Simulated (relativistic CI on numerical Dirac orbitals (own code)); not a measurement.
## Magnetism of Md³⁺, 5f12, in a crystal field

Calculated by Dirac-Coulomb-Breit CI, separate exchange-only KLI orbitals for each configuration, model QED (radiative potential, 1s self-energy scaled to tabulated hydrogen-like ionisation energies), valence Slater integrals scaled by 0.85, one configuration in a parametric crystal field (own radial code).

Field parameters in Wybourne normalisation; cubic f-shell fields have B⁴₄ = √(5/14) B⁴₀ and B⁶₄ = −√(7/2) B⁶₀. The field is a parameter set, without covalency.

S is read from ⟨S²⟩ = S(S + 1).

Powder χT (cm³ K mol⁻¹) by Van Vleck's formula, with temperature-independent terms:

| Field | 2 K | 5 K | 10 K | 20 K | 50 K | 100 K | 200 K | 300 K |
| --- | --- | --- | --- | --- | --- | --- | --- | --- |
| C2v, B20 = 700, B22 = -80, B40 = -2390, B42 = -850, B44 = -1740, B60 = 1170, B62 = 180, B64 = 310, B66 = -1330 cm⁻¹ | 0.742 | 1.85 | 3.36 | 4.73 | 5.57 | 5.96 | 6.37 | 6.59 |
| C2v, B20 = -1010, B22 = -130, B40 = 1080, B42 = -240, B44 = -1190, B60 = 740, B62 = 470, B64 = -1350, B66 = -1040 cm⁻¹ | 0.117 | 0.292 | 0.583 | 1.17 | 2.85 | 4.74 | 6.12 | 6.54 |
| D4h, B20 = -3300, B40 = 6020, B44 = 1070, B60 = -720, B64 = 1750 cm⁻¹ | 4.27 | 4.36 | 4.52 | 4.82 | 5.42 | 5.73 | 6.04 | 6.27 |
| D4h, B20 = 3760, B40 = 30, B44 = -2730, B60 = -890, B64 = -460 cm⁻¹ | 0.292 | 0.729 | 1.46 | 2.83 | 5 | 5.8 | 6.13 | 6.29 |
| Oh, B40 = -4630, B60 = -1570 cm⁻¹ | 0.915 | 2.27 | 3.93 | 5.1 | 5.59 | 5.73 | 5.92 | 6.1 |
| Oh, B40 = -5310, B60 = -1450 cm⁻¹ | 0.249 | 0.623 | 1.25 | 2.46 | 4.66 | 5.53 | 5.9 | 6.1 |

Problem. For C2v, B20 = 700, B22 = -80, B40 = -2390, B42 = -850, B44 = -1740, B60 = 1170, B62 = 180, B64 = 310, B66 = -1330 cm⁻¹: what effective moment follows at 300 K?

Solution. μ_eff = √(8χT) = 7.26 μB. The LS value g√(J(J + 1)) of the free ion's 3H_6 level is 7.56 μB.
